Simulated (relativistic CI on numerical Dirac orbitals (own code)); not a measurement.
**Slater and spin-orbit integrals, Lr50+**

Computed by Dirac-Coulomb-Breit CI, KLI orbitals optimised for each configuration, a model potential for QED, unscaled Slater integrals (own radial code, finite nucleus).

Slater integrals F^k, G^k are unscaled and averaged over j, outside the closed core [Ar] 3d10 4p6 4d10; ζ comes from projecting the Hamiltonian with its Breit term on Σ l·s of the shell.

- 4s2.4f7: F^2(4f,4f) = 406590, F^4(4f,4f) = 266520, F^6(4f,4f) = 195410, ζ(4f) = 60233 cm⁻¹; <r>(4f) = 0.2613, <r^2>(4f) = 0.07762 (bohr units).
- 4s2.4f6.5s: F^2(4f,4f) = 408960, F^4(4f,4f) = 268170, F^6(4f,4f) = 196650, ζ(4f) = 61050, G^3(4f,5s) = 55077 cm⁻¹; <r>(4f) = 0.26, <r^2>(4f) = 0.07683, <r>(5s) = 0.4604, <r^2>(5s) = 0.237 (bohr units).
- 4s2.4f5.5s2: F^2(4f,4f) = 411470, F^4(4f,4f) = 269920, F^6(4f,4f) = 197960, ζ(4f) = 61873 cm⁻¹; <r>(4f) = 0.2587, <r^2>(4f) = 0.076 (bohr units).

Averages of the first 6 configurations, taken without configuration mixing, which lowers the lowest level and can move excited configurations by several eV; other configurations of the list can lie among them:

```
Configuration  Parity  States  Average energy above the lowest level (eV)
      4s2.4f7     odd    3432                                        92.1
   4s2.4f6.5s    even    6006                                       570.2
  4s2.4f5.5s2     odd    2002                                      1065.6
       4s.4f8    even    6006                                      1613.0
          4f9     odd    2002                                      3138.2
      4f7.5s2     odd    3432                                      4114.5
```

Cost: the run behind this needed 0.74 s (wall time) on one thread (processor not recorded).
